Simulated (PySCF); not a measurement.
Geometry:
```
atom   x (Å)   y (Å)   z (Å)
 Pd1  -0.018   0.013  -0.769
 As2   0.072  -0.090   1.782
  H3   0.568   1.093   2.592
  H4   0.911  -1.117   2.519
  H5  -1.176  -0.311   2.616
  C6   1.864   0.039  -1.353
  O7   2.936   0.058  -1.738
  C8  -0.999   1.691  -1.112
  O9  -1.563   2.652  -1.343
 C10  -0.981  -1.603  -1.366
 O11  -1.516  -2.511  -1.797
```

Geometry: PBE0-D3(BJ)/def2-SVP; GIAO absolute shieldings from PySCF, gas phase, scalar relativity only through the core potential, averaged over equivalent atoms.

At PBE0/pcSseg-1 (def2-TZVP on Pd) (198 basis functions, 45 s wall time on 1 thread of an Intel Xeon Platinum 8488C, shared host):
| atoms | σ (ppm) |
| --- | --- |
| As2 | 1792.3 |
| H3/H4/H5 | 27.95 |
| C6/C8/C10 | -18.1 |
| O7/O9/O11 | -85.4 |

Question: Estimate the result of repeating the calculation with B3LYP/pcSseg-1 (def2-TZVP on Pd).

Answer: 
```tsv
atoms	σ at B3LYP/pcSseg-1 (def2-TZVP on Pd)	change
As2	1743.0	-49.3
H3/H4/H5	28.14	+0.19
C6/C8/C10	-22.1	-4.0
O7/O9/O11	-86.4	-1.0
```

The largest change is at As2 (arsenic bonded to Pd, 3 H). Cost: 198 basis functions, 31 s wall time on 1 thread of an Intel Xeon Platinum 8488C, shared host.

Pd is described by an effective core potential, so it has no shielding of its own here; spin–orbit effects on the atoms bonded to it, which can be large, are absent, and the values of these neighbours are rough. Relativistic effects, spin–orbit coupling among them, are left out; they matter for As and for the light atoms bonded to it.
